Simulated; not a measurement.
Reactions of C$_{2}$H$_{5}$FSi$_{2}$, SMILES `F[SiH2]C1=C[SiH2]1`.

Program: an electronic-structure code. Geometries: PBE0-D4/def2-TZVP. ΔE: electronic, gas phase. CCSD(T)/CBS is the MP2 limit (def2-TZVPP, def2-QZVPP) plus CCSD(T) − MP2 in def2-TZVPP, frozen cores. This one scheme is used for every species. Double bonds are as drawn, so ΔE can hold a change between cis and trans. DFT in def2-TZVPP. Each species was taken in one conformer, which may not be the lowest.

```tsv
reaction	PBE0-D4 (kJ/mol)	r2SCAN-D4 (kJ/mol)	B2PLYP (kJ/mol)	CCSD(T)/CBS(def2) (kJ/mol)
`F[SiH2]C1=C[SiH2]1` + `CCCOCF` → `C[SiH2]C1=C[SiH2]1` + `FCCOCF`	161	165	172	175
`F[SiH2]C1=C[SiH2]1` + `OCF` → `FCO[SiH2]F` + `C1=C[SiH2]1`	-70	-77	-81	-78
`F[SiH2]C1=C[SiH2]1` + NH₃ → `N[SiH2]F` + `C1=C[SiH2]1`	-43	-46	-49	-45
`F[SiH2]C1=C[SiH2]1` + `OCF` → `FCOC1=C[SiH2]1` + `F[SiH3]`	72	71	73	81
`F[SiH2]C1=C[SiH2]1` + `O[SiH](F)CCl` → `O[SiH](F)[SiH2]F` + `ClCC1=C[SiH2]1`	63	72	72	76
`F[SiH2]C1=C[SiH2]1` + `O[SiH](O)/C=C/[SiH3]` → `O[SiH](O)/C=C\[SiH2]F` + `[SiH3]C1=C[SiH2]1`	-8	-7	-3	-5
`F[SiH2]C1=C[SiH2]1` + `B[SiH2]OCC` → `B[SiH2]O[SiH2]F` + `CCC1=C[SiH2]1`	-163	-166	-167	-169
`F[SiH2]C1=C[SiH2]1` + `C#CNC` → `C#CN(C)[SiH2]F` + `C1=C[SiH2]1`	-41	-43	-45	-47
`F[SiH2]C1=C[SiH2]1` + `N[SiH2][SiH3]` → `F[SiH2]N[SiH2][SiH3]` + `C1=C[SiH2]1`	-53	-55	-56	-57
`F[SiH2]C1=C[SiH2]1` + `[NH2][AlH2]` → `F[SiH2][NH][AlH2]` + `C1=C[SiH2]1`	-49	-51	-53	-53
```

Largest T1 diagnostic: 0.013, for `FCOC1=C[SiH2]1`.

Wall-clock times of runs on species here (4 to 15 atoms): PBE0-D4/def2-TZVPP single point (26 runs), 0.46 to 29 s each on 2 to 4 threads, plus one NVIDIA H100 GPU for 3 of the runs; PBE0-D4/def2-TZVP vibrational analysis (15 runs), 7.5 s to 3.8 min each on 2 to 4 threads. They ran on various AMD EPYC, Arm Neoverse and Intel Xeon processors (where recorded). Some hosts and some GPUs were shared with other jobs. The program was a development build.
